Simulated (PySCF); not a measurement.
C4H11Ge, charge +3, singlet, at a GFN2-xTB geometry of the parent state (a state made from the parent by changing its charge); DF-B3LYP/def2-SV(P) in PySCF.

Input for PySCF:
```python
from pyscf import gto, scf, dft

mol = gto.Mole()
mol.atom = '''
    C    -2.33340992   -0.63939662    1.51171366
    C    -1.16621389   -0.70115330    0.53092335
    C    -1.61245654   -0.36130736   -0.88704989
    C    -0.07879338    0.29496389    0.96632445
    Ge    1.28939381    0.34124100   -0.48442085
    H    -3.09675328   -1.35495684    1.21844561
    H    -2.77908683    0.35185448    1.52058642
    H    -2.00948035   -0.88551293    2.51892825
    H    -0.75224867   -1.71707379    0.54369078
    H    -2.02538565    0.64591015   -0.93716375
    H    -0.74314309   -0.41322516   -1.57697891
    H    -2.36073440   -1.06247689   -1.24842359
    H     0.38816384    0.00332565    1.91207573
    H    -0.48841601    1.30663277    1.07396629
    H     1.67556514    1.55249529   -1.34548512
    H     2.07615953   -0.90532411   -0.90964425
'''
mol.basis = 'def2-sv(p)'
mol.charge = 3
mol.verbose = 4
mol.build()

mf = dft.RKS(mol)
mf.xc = 'b3lyp'
mf = mf.density_fit(auxbasis='def2-universal-jkfit')
mf.kernel()
```

The log (banner, timings and long lists left out):

```
PySCF version 2.14.0

[INPUT] verbose = 4
[INPUT] num. atoms = 16
[INPUT] num. electrons = 64
[INPUT] charge = 3
[INPUT] spin (= nelec alpha-beta = 2S) = 0
[INPUT] symmetry False subgroup None
[INPUT] Mole.unit = angstrom
[INPUT] Symbol           X                Y                Z      unit          X                Y                Z       unit  Magmom
[...]
nuclear repulsion = 347.74999858725
number of shells = 58
number of NR pGTOs = 214
number of NR cGTOs = 110
basis = def2-sv(p)
ecp = {}

******** <class 'pyscf.df.df_jk.DFRKS'> ********
method = DFRKS
initial guess = minao
damping factor = 0
level_shift factor = 0
DIIS = <class 'pyscf.scf.diis.CDIIS'>
diis_start_cycle = 1
diis_space = 8
diis_damp = 0
SCF conv_tol = 1e-09
SCF conv_tol_grad = None
SCF max_cycles = 50
direct_scf = False
XC library pyscf.dft.libxc version 7.1.2
    S. Lehtola, C. Steigemann, M. J. T. Oliveira, and M. A. L. Marques,  SoftwareX 7, 1–5 (2018)
XC functionals = b3lyp
    P. J. Stephens, F. J. Devlin, C. F. Chabalowski, and M. J. Frisch,  J. Phys. Chem. 98, 11623 (1994)
radial grids:
    Treutler-Ahlrichs [JCP 102, 346 (1995); DOI:10.1063/1.469408] (M4) radial grids

becke partition: Becke, JCP 88, 2547 (1988); DOI:10.1063/1.454033
pruning grids: <function nwchem_prune>
grids dens level: 3
symmetrized grids: False
atomic radii adjust function: <function treutler_atomic_radii_adjust>
small_rho_cutoff = 0
Set gradient conv threshold to 3.16228e-05
Initial guess from minao.
tot grids = 185000
******** <class 'pyscf.df.df.DF'> ********
auxbasis = def2-universal-jkfit
init E= -2235.18029000819
[...]
cycle= 1 E= -2233.72832197374  delta_E= 1.45  |g|= 0.875  |ddm|= 3.66
[...]
cycle= 2 E= -2230.52371739159  delta_E=  3.2  |g|= 2.91  |ddm|= 3.95
[...]
cycle= 3 E= -2233.38050240501  delta_E= -2.86  |g|= 1.17  |ddm|= 3.15
[...]
cycle= 4 E= -2233.88038461684  delta_E= -0.5  |g|= 0.579  |ddm|= 1.88
[...]
cycle= 5 E= -2233.98282575212  delta_E= -0.102  |g|= 0.185  |ddm|= 0.744
[...]
cycle= 6 E= -2233.99695795002  delta_E= -0.0141  |g|= 0.0964  |ddm|= 0.35
[...]
cycle= 7 E= -2234.000302264  delta_E= -0.00334  |g|= 0.0397  |ddm|= 0.172
[...]
cycle= 8 E= -2234.00056763239  delta_E= -0.000265  |g|= 0.0392  |ddm|= 0.104
[...]
cycle= 9 E= -2234.00098250434  delta_E= -0.000415  |g|= 0.0202  |ddm|= 0.0293
[...]
cycle= 10 E= -2234.0011263723  delta_E= -0.000144  |g|= 0.0181  |ddm|= 0.0521
[...]
cycle= 11 E= -2234.00133018837  delta_E= -0.000204  |g|= 0.00568  |ddm|= 0.0508
[...]
[...]
[...]
cycle= 23 E= -2234.00134927806  delta_E= 7.13e-06  |g|= 0.00457  |ddm|= 0.0115
[...]
cycle= 24 E= -2234.00138408529  delta_E= -3.48e-05  |g|= 0.00281  |ddm|= 0.0507
[...]
cycle= 25 E= -2234.00137983612  delta_E= 4.25e-06  |g|= 0.00317  |ddm|= 0.0205
[...]
cycle= 26 E= -2234.00136834958  delta_E= 1.15e-05  |g|= 0.00319  |ddm|= 0.0171
[...]
cycle= 27 E= -2234.00144999698  delta_E= -8.16e-05  |g|= 0.00215  |ddm|= 0.0967
[...]
cycle= 28 E= -2234.00151371623  delta_E= -6.37e-05  |g|= 0.00325  |ddm|= 0.0584
[...]
cycle= 29 E= -2234.0013228367  delta_E= 0.000191  |g|= 0.00641  |ddm|= 0.227
[...]
cycle= 30 E= -2234.00131434062  delta_E= 8.5e-06  |g|= 0.00656  |ddm|= 0.0251
[...]
cycle= 31 E= -2234.00133914732  delta_E= -2.48e-05  |g|= 0.00359  |ddm|= 0.029
[...]
cycle= 32 E= -2234.00132136954  delta_E= 1.78e-05  |g|= 0.00479  |ddm|= 0.0522
[...]
cycle= 33 E= -2234.00133088096  delta_E= -9.51e-06  |g|= 0.0019  |ddm|= 0.00656
[...]
cycle= 34 E= -2234.00131917735  delta_E= 1.17e-05  |g|= 0.00398  |ddm|= 0.034
[...]
cycle= 35 E= -2234.00131744439  delta_E= 1.73e-06  |g|= 0.00329  |ddm|= 0.0439
[...]
cycle= 36 E= -2234.00131564775  delta_E= 1.8e-06  |g|= 0.0032  |ddm|= 0.0239
[...]
cycle= 37 E= -2234.00132485756  delta_E= -9.21e-06  |g|= 0.000333  |ddm|= 0.043
[...]
cycle= 38 E= -2234.00132791667  delta_E= -3.06e-06  |g|= 0.000527  |ddm|= 0.0273
[...]
cycle= 39 E= -2234.00132962471  delta_E= -1.71e-06  |g|= 0.000638  |ddm|= 0.0123
[...]
cycle= 40 E= -2234.0013289301  delta_E= 6.95e-07  |g|= 0.00061  |ddm|= 0.00467
[...]
cycle= 41 E= -2234.00132853147  delta_E= 3.99e-07  |g|= 0.000563  |ddm|= 0.00294
[...]
cycle= 42 E= -2234.0013328324  delta_E= -4.3e-06  |g|= 0.000905  |ddm|= 0.0278
[...]
cycle= 43 E= -2234.00132913406  delta_E= 3.7e-06  |g|= 0.000473  |ddm|= 0.024
[...]
cycle= 44 E= -2234.00132415341  delta_E= 4.98e-06  |g|= 0.000266  |ddm|= 0.0425
[...]
cycle= 45 E= -2234.00132405166  delta_E= 1.02e-07  |g|= 0.000338  |ddm|= 0.00162
[...]
cycle= 46 E= -2234.00132139107  delta_E= 2.66e-06  |g|= 0.000326  |ddm|= 0.0323
[...]
cycle= 47 E= -2234.0013188806  delta_E= 2.51e-06  |g|= 0.000366  |ddm|= 0.0321
[...]
cycle= 48 E= -2234.00131824687  delta_E= 6.34e-07  |g|= 0.000388  |ddm|= 0.00784
[...]
cycle= 49 E= -2234.00132046517  delta_E= -2.22e-06  |g|= 0.000275  |ddm|= 0.0275
[...]
cycle= 50 E= -2234.00131986243  delta_E= 6.03e-07  |g|= 0.000492  |ddm|= 0.00784
SCF not converged.
SCF energy = -2234.00131986243
```

The run did not converge; its last values are not results.
